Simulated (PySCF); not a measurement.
## `InChI=1S/C3H11BFP/c1-4(2,3)6-5/h6H2,1-3H3`

Geometry:
```
atom   x (Å)   y (Å)   z (Å)
  C1  -1.529  -0.515   0.661
  B2  -0.216   0.063  -0.085
  C3   0.464   1.350   0.697
  C4  -0.356   0.292  -1.680
  P5   1.294  -1.092   0.270
  F6   1.412  -2.629  -0.192
  H7  -2.335   0.233   0.564
  H8  -1.910  -1.447   0.211
  H9  -1.398  -0.696   1.742
 H10   0.613   1.235   1.784
 H11  -0.293   2.145   0.577
 H12   1.394   1.752   0.260
 H13  -1.126   1.066  -1.846
 H14   0.563   0.655  -2.171
 H15  -0.692  -0.607  -2.222
 H16   1.602  -1.212   1.649
 H17   2.522  -0.580  -0.222
```

The calculation used GIAO B3LYP/pcSseg-1 magnetisability, rotational g tensor and spin-rotation constants, non-relativistic, gas phase in PySCF 2.14.0. Geometry: PBE0-D3(BJ)/def2-SVP.

Q: What are the magnetisability and the molar susceptibility?

A: Isotropic -1299 × 10⁻³⁰ J/T², or -78.2 × 10⁻⁶ cm³/mol; principal values -1390, -1260, -1247 × 10⁻³⁰ J/T², anisotropy 137 × 10⁻³⁰ J/T² (root of half the summed squared differences of the principal values). The susceptibility is in cgs units.

Q: Split it along the inertial axes a, b, c into diamagnetic and paramagnetic parts about the centre of mass, with the quadrupole moment.

A: 
```
axis  χ (10⁻⁶ cm³/mol)  diamagnetic (10⁻⁶ cm³/mol)  paramagnetic (10⁻⁶ cm³/mol)  summed x² of all electrons (Å²)  quadrupole Θ (D Å)
   a             -79.7                      -494.2                        414.5                            130.2               -1.97
   b             -79.1                      -786.6                        707.5                             61.3               +1.45
   c             -75.9                      -812.8                        736.9                             55.2               +0.52
```
Anisotropies 2χaa − χbb − χcc = -4.5 and 2χbb − χaa − χcc = -2.5 × 10⁻⁶ cm³/mol. Θ is traceless in Buckingham's convention.

Q: And the rotational g tensor?

A: 
```csv
axis,rotational constant (GHz),g,nuclear part,electronic part
a,3.4232,-0.0092,0.6575,-0.6666
b,1.7625,-0.0069,0.5789,-0.5858
c,1.6907,-0.0087,0.5766,-0.5853
```
Asymmetric top; isotopes 11B, 12C, 19F, 1H, 31P; no vibrational averaging.

The PySCF run behind this (17 atoms in its input) needed 22 s of wall time on one thread of Arm Neoverse V1, with a peak memory of 0.85 GiB. The host was shared, so the time is rough.
